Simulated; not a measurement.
Values are calculated unless marked as measured or tabulated.
Zr4+, configuration [Kr]. Code: a radial shooting solver on a logarithmic mesh with Libxc functionals. Model: scalar-relativistic Kohn-Sham, LB94 model potential, spin-polarised, spherical densities, finite nucleus; Fermi nuclear charge, rms radius 4.2694 fm.

Normalised radial functions P(r) = r R(r), r in bohr:

```
   r/bohr * 3p, o 3d (the largest magnitude, 1.57, reaches the edge; | marks zero, & curves that meet)
 0.001637                             &
 0.002148                             &
 0.002797                             &
 0.003672                             &
 0.004781                             &
 0.006225                             &
 0.008171                             o*
  0.01064                             o*
  0.01397                             o *
  0.01819                             o  *
  0.02368                             o    *
  0.03108                             o      *
  0.04047                             |o       *
  0.05312                             | o         *
  0.06917                             |  o           *
  0.09007                             |     o        *
   0.1182                             |        o  *
    0.154                             |    *        o
   0.2021                       *     |                   o
   0.2631           *                 |                       o
   0.3426   *                         |                         o
   0.4497  *                          |                       o
   0.5856        *                    |                  o
   0.7686                 *           |           o
    1.001                        *    |     o
    1.303                            *| o
    1.711                             *o
    2.228                             &
    2.924                             &
    3.807                             &
    4.957                             &
```

3p: eigenvalue -375.52 eV, 1 radial node at r = 0.176 bohr, <r> = 0.462 bohr, 90 % of the charge inside 0.698 bohr. 3d: eigenvalue -232.47 eV, 0 radial nodes, <r> = 0.450 bohr, 90 % of the charge inside 0.722 bohr.

The run behind this needed 4.9 s of wall time on one thread (processor not recorded).
